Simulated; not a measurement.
Species: neutral lead. Configuration: [Hg] 6p1.5 6d0.5 (fractional occupations, a model configuration). Calculated with a radial shooting solver on a logarithmic mesh with Libxc functionals: Dirac Kohn-Sham, BLYP, spin-unpolarised, spherical densities, point nucleus; open shells are shared between the two j in proportion to 2j + 1.

Normalised radial functions P(r) = r R(r) (large component), r in bohr:

r           6s1/2    6p1/2    6d3/2
0.003051   0.0654   0.0110   0.0000
0.005215   0.0790   0.0206   0.0001
0.008913   0.0750   0.0381   0.0002
0.01523    0.0308   0.0656   0.0009
0.02604   -0.0612   0.0914   0.0029
0.0445    -0.1237   0.0689   0.0081
0.07606    0.0039  -0.0510   0.0160
0.13       0.1759  -0.1246   0.0140
0.2204    -0.1002   0.0919  -0.0122
0.3767    -0.1544   0.1203  -0.0226
0.6439     0.3728  -0.2740   0.0245
1.101     -0.1411  -0.0011   0.0433
1.881     -0.7636   0.5858  -0.0179
3.215     -0.4375   0.5503  -0.1122
5.495     -0.0671   0.1834  -0.2006
9.391     -0.0017   0.0170  -0.2579
16.05     0.0000   0.0002  -0.2268
27.43     0.0000   0.0000  -0.0731
46.89     0.0000   0.0000  -0.0048

6s1/2: eigenvalue -14.129 eV, 5 radial nodes at r = 0.0187, 0.0754, 0.194, 0.437, 1.01 bohr, <r> = 2.29 bohr, 90 % of the charge inside 3.35 bohr. 6p1/2: eigenvalue -6.492 eV, 4 radial nodes at r = 0.0630, 0.186, 0.444, 1.10 bohr, <r> = 2.91 bohr, 90 % of the charge inside 4.39 bohr. 6d3/2: eigenvalue -0.337 eV, 3 radial nodes at r = 0.180, 0.509, 1.67 bohr, <r> = 13.2 bohr, 90 % of the charge inside 21.0 bohr.

Run time: the calculation behind this needed 0.22 s of wall time on one thread (processor not recorded).
